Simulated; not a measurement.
Reactions of CH$_{4}$BClSe, SMILES `C[Se]BCl`.

Gas-phase electronic energies from the program, PBE0-D4/def2-TZVP geometries. CCSD(T)/CBS is the MP2 limit (def2-TZVPP, def2-QZVPP) plus CCSD(T) − MP2 in def2-TZVPP, frozen cores. This one scheme is used for every species. Double bonds are as drawn, so ΔE can hold a change between cis and trans. DFT in def2-TZVPP. B3LYP here is the variant with VWN-RPA as its local correlation; programs differ in this. Elements past krypton have def2 core potentials. For Br, Ge, Se, Sn outer-core shells are correlated without core-valence functions, which leaves a few kJ/mol of doubt a bond. Scalar relativity is left out up to krypton. Each species was taken in one conformer, which may not be the lowest.

| reaction | CCSD(T)/CBS(def2) (kcal/mol) |
| --- | --- |
| `C[Se]BCl` + `C[O][GeH3]` → `ClBC[O][GeH3]` + `C[SeH]` | 20.1 |
| `C[Se]BCl` + `O=C=[N][Al]([F])[Cl]` → `C[Se][Al]([F])[Cl]` + `O=C=NBCl` | ? |
| `C[Se]BCl` + `CS[SiH2][GeH3]` → `CS[SiH2]BCl` + `C[Se][GeH3]` | ? |
| `C[Se]BCl` + `O[SiH2][SiH3]` → `[SiH3][SiH2]OBCl` + `C[SeH]` | -13.8 |
| `C[Se]BCl` + `[AlH2][Se][SiH3]` → `C[Se][Se][SiH3]` + `[AlH2][BH]Cl` | 55.2 |
| `C[Se]BCl` + `N=C=CO` → `COC=C=N` + `ClB[SeH]` | 10.2 |
| `C[Se]BCl` + `O/C=C/[SiH3]` → `C[Se]B[SiH3]` + `O/C=C\Cl` | 35.7 |
| `C[Se]BCl` + `C=C(F)B[SiH3]` → `C=C(F)BCl` + `C[Se]B[SiH3]` | ? |
| `C[Se]BCl` + BH₃ → `B[Se]C` + `BCl` | -5.3 |
| `C[Se]BCl` + `[OH][SnH2][Br]` → `ClB[SeH]` + `[CH3][SnH]([OH])[Br]` | -10.9 |

Task: Fill in the missing values. (Best estimate.)

Result: Computed: `C[Se]BCl` + `O=C=[N][Al]([F])[Cl]` → `C[Se][Al]([F])[Cl]` + `O=C=NBCl`: -0.3 kcal/mol; `C[Se]BCl` + `CS[SiH2][GeH3]` → `CS[SiH2]BCl` + `C[Se][GeH3]`: +15.6 kcal/mol; `C[Se]BCl` + `C=C(F)B[SiH3]` → `C=C(F)BCl` + `C[Se]B[SiH3]`: -6.0 kcal/mol.

Largest T1 diagnostic: 0.016, for `O=C=NBCl`.

Wall-clock times of runs on species here (4 to 12 atoms): PBE0-D4/def2-TZVPP single point (28 runs), 0.45 to 4.4 s each; MP2/def2-QZVPP single point (25 runs), 8 to 27 s each; PBE0-D4/def2-TZVP relaxation (28 runs), 2 s to 2.2 min each; PBE0-D4/def2-TZVP vibrational analysis (25 runs), 3.1 s to 3.3 min each. They ran on 2 to 4 threads of various AMD EPYC, Arm Neoverse and Intel Xeon processors (where recorded). Some hosts were shared with other jobs. The program was a development build.
